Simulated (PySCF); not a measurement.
C3H6BNO, SMILES CB1CN=CO1. Atoms are numbered in the order given.

```xyz
12

C     -2.2488    -0.0533    -0.3082
B     -0.7030     0.0100    -0.0719
C      0.1887     0.5356     1.1327
N      1.5657     0.2514     0.6862
C      1.4671    -0.2824    -0.4540
O      0.2093    -0.4738    -0.9992
H     -2.5083    -0.2950    -1.3495
H     -2.7424     0.8887    -0.0196
H     -2.6784    -0.8377     0.3404
H     -0.0070     0.0321     2.0960
H      0.0761     1.6147     1.3400
H      2.2988    -0.6216    -1.0803
```
Charge 0, spin multiplicity 1.

Geometry: ωB97X-D3(BJ)/def2-SVP. The structure was generated by enumeration, and PubChem lists no compound with its InChIKey, so it may never have been made. Other conformers were not sampled.

Two levels are set side by side: PBE/pcSseg-1 (PySCF) and KT2/pcSseg-1 (PySCF). GIAO shifts against BF3 (¹¹B), H2O (¹⁷O), NH3 (¹⁵N), TMS (¹H), TMS (¹³C) at the same level; non-relativistic, no solvent, atoms listed together averaged. Differences are taken from unrounded values.

| quantity | PBE |
|---|---|
| δ(¹³C) of C1 (ppm) | 1.7 |
| δ(¹¹B) of B2 (ppm) | 50.2 |
| δ(¹³C) of C3 (ppm) | 59.4 |
| δ(¹⁵N) of N4 (ppm) | 308.8 |
| δ(¹³C) of C5 (ppm) | 162.8 |
| δ(¹⁷O) of O6 (ppm) | 328.3 |
| δ(¹H) of H10, H11 (ppm) | 3.79 |
| δ(¹H) of H12 (ppm) | 7.37 |

### Question
These are the PBE values. What does KT2 give? (An estimate is asked for; the answer gives what the named calculation found.)

### Answer

```json
[
 {"quantity": "δ(¹³C) of C1 (ppm)", "KT2": "1.1", "PBE minus KT2": "0.5"},
 {"quantity": "δ(¹¹B) of B2 (ppm)", "KT2": "46.5", "PBE minus KT2": "3.7"},
 {"quantity": "δ(¹³C) of C3 (ppm)", "KT2": "56.2", "PBE minus KT2": "3.2"},
 {"quantity": "δ(¹⁵N) of N4 (ppm)", "KT2": "286.7", "PBE minus KT2": "22.1"},
 {"quantity": "δ(¹³C) of C5 (ppm)", "KT2": "155.0", "PBE minus KT2": "7.8"},
 {"quantity": "δ(¹⁷O) of O6 (ppm)", "KT2": "312.2", "PBE minus KT2": "16.1"},
 {"quantity": "δ(¹H) of H10, H11 (ppm)", "KT2": "3.71", "PBE minus KT2": "0.08"},
 {"quantity": "δ(¹H) of H12 (ppm)", "KT2": "7.36", "PBE minus KT2": "0.01"}
]
```

Rough cost on one machine, each run with all the roots and properties that it gave: KT2 against PBE within a factor of 2.
